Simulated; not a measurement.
Values are calculated unless marked as measured or tabulated.
Es I, configuration [Rn] 5f11 7s2 (the NIST ground configuration). Code: a radial shooting solver on a logarithmic mesh with Libxc functionals. Model: scalar-relativistic Kohn-Sham, PBEsol, spin-polarised, spherical densities, finite nucleus; open shells are filled with parallel spins first (spin-orbit coupling, left out, can overturn this in heavy ions); Fermi nuclear charge, rms radius 5.85 fm (estimated from 0.836 A^(1/3) + 0.57 fm); hard spherical wall at 20 bohr.

Unscreened Slater integrals over Kohn-Sham orbitals (hartree). They are taken over the spin-up orbitals. Empty in this configuration: 7p.

integral,value
"F0(7s,7s)",0.23466
"F0(7s,5f)",0.30064
"G3(7s,5f)",0.014898
"F0(7s,6p)",0.29265
"G1(7s,6p)",0.027387
"F0(7s,7p)",0.17283
"G1(7s,7p)",0.083616
"F0(5f,5f)",0.80044
"F2(5f,5f)",0.39073
"F4(5f,5f)",0.25341
"F6(5f,5f)",0.18553
"F0(5f,6p)",0.62772
"F2(5f,6p)",0.27155
"G2(5f,6p)",0.17827
"G4(5f,6p)",0.13046
"F0(5f,7p)",0.19159
"F2(5f,7p)",0.020597
"G2(5f,7p)",0.0048544
"G4(5f,7p)",0.0042115
"F0(6p,6p)",0.55402
"F2(6p,6p)",0.30099
"F0(6p,7p)",0.18897
"F2(6p,7p)",0.030768
"G0(6p,7p)",0.0046971
"G2(6p,7p)",0.0062441
"F0(7p,7p)",0.14537
"F2(7p,7p)",0.076486

Derived for the open shells (J is the average intra-shell exchange parameter used in DFT+U). 5f: F4/F2 = 0.649, F6/F2 = 0.475, J = (286 F2 + 195 F4 + 250 F6)/6435 = 0.03225 hartree.

Timing: the run behind this needed 0.4 s of wall time on one thread (processor not recorded).
